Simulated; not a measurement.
All-electron atom: neutral indium in [Kr] 4d10 5s2 5p1. Method: scalar-relativistic Kohn-Sham, HCTH/407, spin-polarised, spherical densities, finite nucleus; open shells are filled with parallel spins first (spin-orbit coupling, left out, can overturn this in heavy ions); Fermi nuclear charge, rms radius 4.6156 fm; computed with a radial shooting solver on a logarithmic mesh with Libxc functionals.

Local quantities along the radius. ELF = 1/(1 + alpha^2) is the electron localisation function; alpha = (tau - tau_W)/tau_unif compares the Pauli kinetic energy density with that of the uniform gas (summed over spins); -r V(r) is the screened charge that the Kohn-Sham potential of spin up presents (atomic units); s = |grad rho|/(2 (3 pi^2)^(1/3) rho^(4/3)) is the reduced gradient. tau is taken from the large components.

| r (bohr) | ELF | alpha | -r V(r) | s |
|---|---|---|---|---|
| 0.001192 | 0.999 | 0.02294 | 48.71 | 0.7026 |
| 0.001602 | 0.999 | 0.02317 | 48.61 | 0.6241 |
| 0.002171 | 0.999 | 0.02416 | 48.47 | 0.5675 |
| 0.002943 | 0.999 | 0.02621 | 48.28 | 0.5308 |
| 0.003957 | 0.999 | 0.02971 | 48.03 | 0.5110 |
| 0.005362 | 0.999 | 0.03587 | 47.69 | 0.5055 |
| 0.007267 | 0.998 | 0.04674 | 47.23 | 0.5151 |
| 0.00977 | 0.996 | 0.06646 | 46.64 | 0.5403 |
| 0.01324 | 0.988 | 0.1079 | 45.84 | 0.5851 |
| 0.01795 | 0.960 | 0.2039 | 44.81 | 0.6496 |
| 0.02413 | 0.840 | 0.4370 | 43.53 | 0.7162 |
| 0.0327 | 0.512 | 0.9770 | 41.87 | 0.7107 |
| 0.04432 | 0.315 | 1.475 | 39.84 | 0.5041 |
| 0.05958 | 0.466 | 1.070 | 37.50 | 0.2978 |
| 0.08075 | 0.722 | 0.6207 | 34.63 | 0.3265 |
| 0.1094 | 0.715 | 0.6315 | 31.31 | 0.4739 |
| 0.1471 | 0.401 | 1.222 | 27.67 | 0.5128 |
| 0.1994 | 0.380 | 1.278 | 23.69 | 0.2499 |
| 0.2703 | 0.715 | 0.6310 | 19.61 | 0.2849 |
| 0.3634 | 0.726 | 0.6144 | 15.79 | 0.5564 |
| 0.4924 | 0.242 | 1.768 | 12.07 | 0.7050 |
| 0.6621 | 0.411 | 1.196 | 8.957 | 0.2068 |
| 0.8973 | 0.763 | 0.5566 | 6.132 | 0.3812 |
| 1.216 | 0.620 | 0.7833 | 3.865 | 0.6844 |
| 1.635 | 0.324 | 1.445 | 2.407 | 0.9316 |
| 2.216 | 0.279 | 1.609 | 1.560 | 0.9796 |
| 3.003 | 0.499 | 1.002 | 1.105 | 1.150 |
| 4.037 | 0.529 | 0.9441 | 0.7759 | 1.657 |
| 5.472 | 0.259 | 1.693 | 0.5018 | 2.830 |
| 7.416 | 0.045 | 4.621 | 0.2931 | 5.898 |
| 9.97 | 0.006 | 13.23 | 0.4658 | 11.91 |
| 13.51 | 0.000 | 71.59 | 0.2797 | 39.58 |

On this mesh the ELF has minima near r = 0.044, 0.17, 0.57, 1.9 bohr, which separate the shells, and maxima near 0.094 (0.76), 0.31 (0.77), 0.90 (0.76), 3.5 (0.56).

The run behind this took 0.61 s of wall time on one thread (processor not recorded).
